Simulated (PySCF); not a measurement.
beryllium atom (Be), singlet.

Here is a job for PySCF.
```python
from pyscf import gto, scf, dft

mol = gto.M(
    atom='''
Be    0.00000000    0.00000000    0.00000000
''',
    basis='cc-pvtz',
    verbose=4,
)

mf = dft.RKS(mol)
mf.xc = 'blyp'
mf.kernel()
```

**Question.** What does this run give for the HOMO energy, dipole moment, HOMO-LUMO gap, total energy, number of basis functions?

**Answer.** 
```json
{
  "HOMO energy": "-5.47 eV",
  "dipole_moment": "0.00 D",
  "HOMO-LUMO gap": "3.56 eV",
  "total_energy": "-14.6601 Eh",
  "number_of_basis_functions": "30"
}
```
